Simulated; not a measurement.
Ga₂H₆OSi₂, SMILES `[SiH3][Ga]1[SiH2][O][GaH]1`. Charge 0, multiplicity 1.

Z-matrix (Å, degrees):
```
Si
Ga 1 2.440
Ga 1 2.903 2 55.8
O 1 1.650 2 92.1 3 -0.0
H 1 1.492 2 116.3 3 115.8
H 1 1.492 2 116.4 3 -115.9
Si 2 2.412 1 151.0 3 180.0
H 3 1.574 1 145.1 2 179.9
H 7 1.490 2 109.2 1 120.4
H 7 1.488 2 113.7 1 -0.6
H 7 1.490 2 109.3 1 -121.7
```

**Question.** List the harmonic frequencies (cm⁻¹, unscaled) at PBE0-D4/def2-TZVP. (Estimate.)

**Answer.** Computed: 23, 53, 65, 120, 195, 229, 293, 376, 378, 385, 448, 463, 537, 566, 710, 809, 854, 895, 928, 939, 954, 1925, 2180, 2183, 2199, 2210, 2219.

**Question.** Is this a minimum?

**Answer.** Yes, all 27 modes are real.

**Question.** Give the ideal-gas thermochemistry at 298.15 K and 1 bar (rigid rotor, harmonic oscillator; point group Cs, symmetry number 1).

**Answer.** Zero-point energy 138.4 kJ/mol; H(298) − E = 166.9 kJ/mol; entropy 430.7 J/(mol·K), of which translation 176.0, rotation 125.4, vibration 129.4; G(298) − E = 38.4 kJ/mol. Modes under 100 cm⁻¹ are hindered rotations or soft bends, so the harmonic entropy is rough.

Wall-clock times of runs on this molecule (11 atoms): PBE0-D4/def2-TZVP vibrational analysis, 4.3 min; PBE0-D4/def2-TZVP relaxation, 4.6 min. They ran on 4 threads of Arm Neoverse V2. The hosts were shared, and the program was a development build.
